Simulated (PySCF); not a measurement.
C9H12, charge +1, doublet, geometry from GFN2-xTB (a state made from the parent by changing its charge; the spin is typed, not shown lowest). Base run: PySCF with SCAN/STO-3G.

Geometry (Å):
```xyz
21

C     -2.4367    -1.5520    -0.0875
C     -1.1915    -0.7573    -0.0357
C     -1.2306     0.6425    -0.0936
C     -0.0578     1.4104    -0.0568
C     -0.1202     2.8860    -0.1047
C      1.1735     0.7471     0.0413
C      1.2493    -0.6511     0.1013
C      2.5565    -1.3347     0.1927
C      0.0572    -1.3883     0.0575
H     -2.3347    -2.4921     0.4508
H     -3.2880    -0.9907     0.2911
H     -2.6618    -1.8088    -1.1279
H     -2.1858     1.1413    -0.1705
H     -0.2118     3.2794     0.9131
H     -0.9930     3.2332    -0.6538
H      0.7867     3.3133    -0.5270
H      2.0847     1.3269     0.0691
H      3.3064    -0.7062     0.6677
H      2.4758    -2.2862     0.7142
H      2.9216    -1.5585    -0.8151
H      0.1016    -2.4669     0.1025
```
Charge +1, spin multiplicity 2.
Orbitals are unrestricted.
All else is at PySCF's defaults.
Base energy -345.57178 Eh.

The base run was repeated with changes; each row names its change, and settings that it needs were set with it.

| change | ΔE vs base (mEh) | grid points | electrons on the grid |
|---|---|---|---|
| base | 0.000 | 244760 | 64.99995 |
| small_rho_cutoff = 0 | 0.000 | 244760 | 64.99995 |
| grids.level = 5 | 1.308 | 669288 | 65.00000 |
| grids.atom_grid = (75, 302) | -0.017 | 305120 | 64.99995 |
| grids.prune = dft.gen_grid.treutler_prune | 0.011 | 210528 | 64.99994 |
| grids.prune = dft.gen_grid.sg1_prune | 0.038 | 108632 | 65.00036 |
| grids.level = 1 | -28.534 | 76288 | 65.00032 |
| grids.atom_grid = (30, 110) | 25.556 | 51696 | 65.00119 |
| grids.radi_method = gauss_chebyshev | -4.652 | 237960 | 64.99995 |
| grids.radi_method = mura_knowles | -5.101 | 232448 | 64.99995 |
| grids.atom_grid = (150, 974) | -1.003 | 1701184 | 65.00000 |

Open shells are given as the SCF converged; they aren't shown to be the lowest states, and a large step between rows can be another state.
